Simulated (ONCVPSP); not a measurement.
Building the ONCV potential for Fr (Z = 87) (BLYP, scalar-relativistic).

* Element: Fr
* Generator: ONCVPSP 4.0.1
* Type: optimised norm-conserving Vanderbilt (ONCV)
* Functional: BLYP
* Relativity: scalar-relativistic
* Frozen core: [Xe] 4f14 5d10
* Valence charge: 9
* Reference configuration: 6s2 6p6 7s0.5 7p0.5
* Partial waves: 6s+7s: rc 2.65 bohr, ncon 4, nbas 7, qcut 4.6 1/bohr, 2 projectors; 6p+7p: rc 3.50 bohr, ncon 3, nbas 7, qcut 5 1/bohr, 3 projectors, debl 3.3 Ha; d scattering state at 0.03 Ha: rc 3.42 bohr, ncon 4, nbas 9, qcut 3.6 1/bohr, 1 projector; f scattering state at 0.16 Ha: rc 2.75 bohr, ncon 4, nbas 7, qcut 4 1/bohr, 2 projectors, debl 1.6 Ha
* Local potential: polynomial inside 1.95 bohr (lpopt 5, dvloc0 4 Ha)
* Core correction: none

In the d channel the program set the typed energies aside and used 0.050 Ha.

Poles of the logarithmic derivatives, all-electron (AE) and pseudo (PS). Narrow ghost or core levels that the grid stepped over were put in at their known energies. s: poles at -0.8, 2.9 (AE) and -0.8, 2.8 (PS) Ha. p: poles at -0.4, 1.6, 4.7 (AE) and -0.4, 1.6, 4.7 (PS) Ha. d: poles at -2.1, 0.5, 2.8 (AE) and 0.5, 2.4 (PS) Ha. f: poles at 0.6, 3.0 (AE) and 0.6, 3.1 (PS) Ha. Test radii: s 2.70, p 3.55, d 3.47, f 2.80 bohr.

* Cutoffs needed: 7.2 Ha and 8.7 Ha (the cutoffs (Ha) at which the residual kinetic energy of the hardest occupied pseudo-wave falls to 1 and 0.1 mHa per electron) The cutoffs count occupied waves only; projector 2 of the f channel, the hardest unoccupied one, needs 33 Ha at the loose tolerance.
* Ghost test: no bound ghost flagged; no localised positive-energy state flagged
* Largest excitation error: -1.3 meV (all-electron minus pseudo) for 6s2 6p6 6d0.5 7s0.5 7p0, out of 4 test configurations

Cost: the ONCVPSP run behind this took 6.6 s of wall time on one thread (processor not recorded).
